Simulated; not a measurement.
A set of 12 reactions (group exchange), with CCSD(T)/CBS values in kJ/mol:

```json
{"reaction": "`C[SiH2]B[SiH3]` + `C#C` → `C#CB[SiH2]C` + SiH₄", "ΔE": "-73.6"}
{"reaction": "`N#C[SiH3]` + `[NH2][AlH][CH2]Cl` → `[NH2][AlH][CH]([SiH3])Cl` + `C#N`", "ΔE": "35.1"}
{"reaction": "`[AlH2][Cl]` + `C#C[SiH2]O` → `C#C[SiH2][AlH][Cl]` + H₂O", "ΔE": "83.3"}
{"reaction": "`OPO` + `[SiH3][GaH2]` → `OP[SiH2][GaH2]` + H₂O", "ΔE": "-12.6"}
{"reaction": "`[SH][GaH][Cl]` + `FC(F)(F)Br` → `[F][Ga]([SH])[Cl]` + `FC(F)Br`", "ΔE": "-121.7"}
{"reaction": "`N=C(N)[SiH3]` + `CC[O][GeH]([F])[F]` → `[F][GeH]([F])[O][SiH3]` + `CCC(=N)N`", "ΔE": "-186.4"}
{"reaction": "`C[S][Hf]([F])([F])[F]` + `[NH2][InH][NH2]` → `[CH3][In]([NH2])[NH2]` + `[F][Hf]([F])([F])[SH]`", "ΔE": "-43.6"}
{"reaction": "`[AlH2][Cl]` + `C=CC(C)(F)Cl` → `C=[CH][AlH2]` + `CC(F)(Cl)Cl`", "ΔE": "210.0"}
{"reaction": "`[SiH3][N]1[CH2][AlH]1` + `C[S][AlH][F]` → `C[S][Al]([F])[SiH3]` + `[CH2]1[NH][AlH]1`", "ΔE": "61.0"}
{"reaction": "`F[Si](F)(F)O[Si](Cl)(Cl)Cl` + `CC#N` → `N#C[Si](Cl)(Cl)Cl` + `CO[Si](F)(F)F`", "ΔE": "186.4"}
{"reaction": "`CN(C)[Si](O)(O)O` + `C=CO[SiH2]F` → `O[Si](O)(O)O[SiH2]F` + `C=CN(C)C`", "ΔE": "-118.3"}
{"reaction": "`F[SiH2][TeH]` + `C=[CH][AlH][NH2]` → `[NH2][AlH][SiH2][TeH]` + `C=CF`", "ΔE": "191.0"}
```

Isolated molecules relaxed with PBE0-D4/def2-TZVP; ΔE leaves out vibrations. CBS: MP2 limit from def2 TZ/QZ plus the TZ coupled-cluster correction, frozen cores. This one scheme is used for every species. DFT in def2-TZVPP. Elements past krypton have def2 core potentials. For Br, Ga, Ge, Hf, In, Te outer-core shells are correlated without core-valence functions, which leaves a few kJ/mol of doubt a bond. Scalar relativity is left out up to krypton. Each species was taken in one conformer, which may not be the lowest. Close contacts that the SMILES don't draw, and that count in the energies: Cl···Al 2.70 Å in `[NH2][AlH][CH2]Cl`; Ga···O 2.19 Å in `OP[SiH2][GaH2]`; H···Hf 2.70 Å in `C[S][Hf]([F])([F])[F]`.

**Question.** Give the mean, mean absolute and largest difference (level minus CCSD(T)/CBS, kJ/mol) for: PBE-D4, r2SCAN-D4, PBE0-D4, B2PLYP, PBE, r2SCAN, PBE0, SCS-MP2/def2-TZVPP, CCSD/def2-TZVPP, CCSD(T)/def2-TZVPP, MP2/def2-QZVPP, SCS-MP2/def2-QZVPP, HF/CBS(def2), CCSD/CBS(def2). (Best estimate.)

**Answer.** The program gave:
```tsv
level	mean	mean absolute	largest
PBE-D4	-5.0	13.3	-36.8
r2SCAN-D4	0.0	5.7	-14.8
PBE0-D4	-2.8	8.4	-27.8
B2PLYP	1.9	5.2	15.7
PBE	-4.2	13.9	-35.5
r2SCAN	0.2	6.0	-14.4
PBE0	-2.0	8.8	-26.4
SCS-MP2/def2-TZVPP	2.1	6.6	13.6
CCSD/def2-TZVPP	1.6	2.3	7.6
CCSD(T)/def2-TZVPP	0.0	1.7	-4.6
MP2/def2-QZVPP	0.5	6.0	13.8
SCS-MP2/def2-QZVPP	2.3	6.9	13.2
HF/CBS(def2)	10.1	16.4	46.9
CCSD/CBS(def2)	1.6	2.6	6.2
```

The largest T1 diagnostic in the set is 0.016, for `[F][Hf]([F])([F])[SH]` (customary mark 0.02).

CCSD(T)/CBS is a level of theory with its own doubt, and the functionals carry their triple-zeta basis error, so these figures describe this set and don't rank the functionals.

Wall times of runs on species here (3 to 16 atoms): PBE-D4/def2-TZVPP single point (46 runs), 0.25 to 17 s each on 2 to 4 threads, plus one NVIDIA H100 GPU for 4 of the runs; PBE0-D4/def2-TZVPP single point (46 runs), 0.2 to 20 s each on 2 to 4 threads, plus one NVIDIA H100 GPU for 4 of the runs; CCSD(T)/def2-QZVPP single point (11 runs), 1.4 to 58 s each on 2 to 4 threads, plus one NVIDIA H100 GPU for 4 of the runs; MP2/def2-QZVPP single point (35 runs), 4.2 to 86 s each on 2 to 4 threads, plus one NVIDIA H100 GPU for 6 of the runs; CCSD(T)/def2-TZVPP single point (45 runs), 0.3 s to 11 min each on 2 to 4 threads, plus one NVIDIA H100 GPU for 9 of the runs; PBE0-D4/def2-TZVP vibrational analysis (35 runs), 0.8 s to 4.4 min each on 2 to 4 threads, plus one NVIDIA H100 GPU for 4 of the runs. They ran on various AMD EPYC, Arm Neoverse and Intel Xeon processors (where recorded). Some hosts and some GPUs were shared with other jobs. The program was a development build.
